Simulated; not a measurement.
Results of a calculation; reference values are marked as such.
Species: No. Configuration: [Hg] 5f14 6p5 7s2 6d1 (not the ground configuration).

Code: a radial shooting solver on a logarithmic mesh with Libxc functionals. Model: scalar-relativistic Kohn-Sham, PBE, spin-polarised, spherical densities, point nucleus; open shells are filled with parallel spins first (spin-orbit coupling, left out, can overturn this in heavy ions).

Energy parts (eV):
| part | energy |
|---|---|
| total | -995706.55 |
| kinetic | 1239359.02 |
| electron-nucleus | -2584143.75 |
| Hartree | 364645.23 |
| exchange-correlation | -15567.05 |

Orbitals (lengths in bohr, moments of r in powers of bohr):
orbital,occ.,eigenvalue (eV),<r>,<r^4>
1s up,1,-150479.2,0.01157,1.093e-07
1s down,1,-150479.2,0.01157,1.093e-07
2s up,1,-29318.48,0.04856,0.00001417
2s down,1,-29318.45,0.04856,0.00001417
2p up,3,-23256.86,0.04692,0.00001473
2p down,3,-23256.81,0.04692,0.00001473
3s up,1,-7635.265,0.1258,0.0004997
3s down,1,-7635.244,0.1258,0.0004997
3p up,3,-5993.707,0.1329,0.0006589
3p down,3,-5993.684,0.1329,0.0006589
3d up,5,-4810.215,0.1216,0.0005178
3d down,5,-4810.188,0.1216,0.0005178
4s up,1,-2056.515,0.2698,0.009610
4s down,1,-2056.469,0.2698,0.009610
4p up,3,-1523.804,0.2959,0.01431
4p down,3,-1523.755,0.2959,0.01431
4d up,5,-1072.702,0.3057,0.01751
4d down,5,-1072.649,0.3056,0.01751
4f up,7,-622.3805,0.2945,0.01738
4f down,7,-622.3329,0.2945,0.01738
5s up,1,-477.3561,0.5447,0.1533
5s down,1,-477.2606,0.5447,0.1533
5p up,3,-305.8898,0.6214,0.2668
5p down,3,-305.8152,0.6214,0.2666
5d up,5,-150.1281,0.7164,0.5108
5d down,5,-150.0199,0.7160,0.5085
6s up,1,-67.8080,1.200,3.755
6s down,1,-67.0797,1.197,3.718
6p up,3,-29.0227,1.545,11.19
6p down,2,-28.0268,1.543,11.22
5f up,7,-9.4197,1.044,4.218
5f down,7,-8.9864,1.036,4.058
7s up,1,-5.3078,3.500,309.7
7s down,1,-4.7091,3.578,344.1
6d up,1,-1.6477,3.238,409.8
6d down,0,-0.9263,3.547,673.5

The highest occupied level is 6d up at -1.648 eV. The density falls to 0.001 e/bohr^3 at r = 5.05 bohr. Spin moment in Bohr magnetons: 2.

Timing: the run behind this took 0.45 s of wall time on one thread (processor not recorded).
